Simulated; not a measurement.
Reactions of CH$_{3}$BCl$_{2}$O (`COB(Cl)Cl`).

Gas-phase electronic energies from the program, PBE0-D4/def2-TZVP geometries. CCSD(T)/CBS adds triple-zeta CCSD(T) − MP2 to the extrapolated MP2 energy (def2 sets, frozen cores). This one scheme is used for every species. DFT in def2-TZVPP. B3LYP here is the variant with VWN-RPA as its local correlation; programs differ in this. def2 core potentials past Kr. For Ge, I, K outer-core shells are correlated without core-valence functions, which leaves a few kJ/mol of doubt a bond. Scalar relativity is left out up to krypton. Each species was taken in one conformer, which may not be the lowest.

```json
{"reaction": "`COB(Cl)Cl` + `[OH][GeH]([OH])[F]` → `C[O][GeH]([OH])[F]` + `OB(Cl)Cl`", "CCSD(T)/CBS(def2) (kcal/mol)": "1.5"}
{"reaction": "`COB(Cl)Cl` + HI → `ClB(Cl)I` + CH₃OH", "CCSD(T)/CBS(def2) (kcal/mol)": "?"}
{"reaction": "`COB(Cl)Cl` + HCl → `ClB(Cl)Cl` + CH₃OH", "CCSD(T)/CBS(def2) (kcal/mol)": "15.0"}
{"reaction": "`COB(Cl)Cl` + `[K][I]` → `ClB(Cl)I` + `C[O][K]`", "CCSD(T)/CBS(def2) (kcal/mol)": "62.7"}
{"reaction": "`COB(Cl)Cl` + `[F][Al]([SH])[Cl]` → `C[S][Al]([F])[Cl]` + `OB(Cl)Cl`", "CCSD(T)/CBS(def2) (kcal/mol)": "-7.6"}
```

Question: Fill in the missing values. (Best estimate.)

Answer: The calculation gave: `COB(Cl)Cl` + HI → `ClB(Cl)I` + CH₃OH: +19.6 kcal/mol.

Largest T1 diagnostic: 0.012, for `[OH][GeH]([OH])[F]`.

Wall times of runs on species here (2 to 10 atoms): PBE0-D4/def2-TZVPP single point (13 runs), 0.2 to 15 s each; PBE0-D4/def2-TZVP vibrational analysis (12 runs), 1.5 s to 3.8 min each. They ran on 2 to 4 threads of AMD EPYC 7R13 or Arm Neoverse V1 (where recorded). Some hosts were shared with other jobs. The program was a development build.
